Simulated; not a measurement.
Reactions of CH6BClOSi, SMILES `C[SiH2]B(O)Cl`.

Gas-phase electronic energies from the program, PBE0-D4/def2-TZVP geometries. CCSD(T)/CBS is the MP2 limit (def2-TZVPP, def2-QZVPP) plus CCSD(T) − MP2 in def2-TZVPP, frozen cores. This one scheme is used for every species. Double bonds are as drawn, so ΔE can hold a change between cis and trans. For Ga, Se outer-core shells are correlated without core-valence functions, which leaves a few kJ/mol of doubt a bond. Scalar relativity is left out up to krypton. One conformer a species, not always the lowest.

```csv
reaction,CCSD/CBS(def2) (kJ/mol),HF/CBS(def2) (kJ/mol),MP2/CBS(def2) (kJ/mol),CCSD(T)/CBS(def2) (kJ/mol)
`C[SiH2]B(O)Cl` + `CO[SiH](F)[SeH]` → `CO[SiH](F)[Se]C` + `OB([SiH3])Cl`,43,40,42,42
`C[SiH2]B(O)Cl` + `O=C/C=C\O` → `O[B-]1(Cl)OC=CC=[O+]1` + `C[SiH3]`,-144,-163,-146,-142
`C[SiH2]B(O)Cl` + `[SH][GaH2]` → `C[SiH2][S][GaH2]` + `OBCl`,-93,-97,-103,-93
`C[SiH2]B(O)Cl` + HCl → `C[SiH2]Cl` + `OBCl`,-130,-150,-136,-127
`C[SiH2]B(O)Cl` + `[OH][AlH][SiH2]O` → `[CH3][Al]([OH])[SiH2]O` + `OB([SiH3])Cl`,-12,-10,-11,-12
`C[SiH2]B(O)Cl` + `C=C[SiH3]` → `C=C[SiH2]B(O)Cl` + `C[SiH3]`,1,3,0,0
`C[SiH2]B(O)Cl` + `[F][AlH][F]` → `C[SiH2][Al]([F])[F]` + `OBCl`,-32,-36,-28,-31
`C[SiH2]B(O)Cl` + `[SiH3]S` → `C[SiH2][SiH2]S` + `OBCl`,-28,-26,-29,-28
`C[SiH2]B(O)Cl` + `B[NH][AlH2]` → `C[SiH2]B[NH][AlH2]` + `OBCl`,6,9,7,6
`C[SiH2]B(O)Cl` + `N=CF` → `C[SiH2]/N=C/F` + `OBCl`,-81,-100,-89,-79
```

Largest T1 diagnostic: 0.018, for `O=C/C=C\O`.

Wall times of runs on species here (2 to 14 atoms): PBE0-D4/def2-TZVPP single point (24 runs), 0.2 to 6.5 s each on 2 to 8 threads, plus one NVIDIA H100 GPU for one of the runs; CCSD(T)/def2-QZVPP single point (4 runs), 0.95 s to 5.7 min each on 2 threads, plus one NVIDIA H100 GPU for one of the runs. They ran on various AMD EPYC, Arm Neoverse and Intel Xeon processors (where recorded). Some hosts and some GPUs were shared, and the program was a development build.
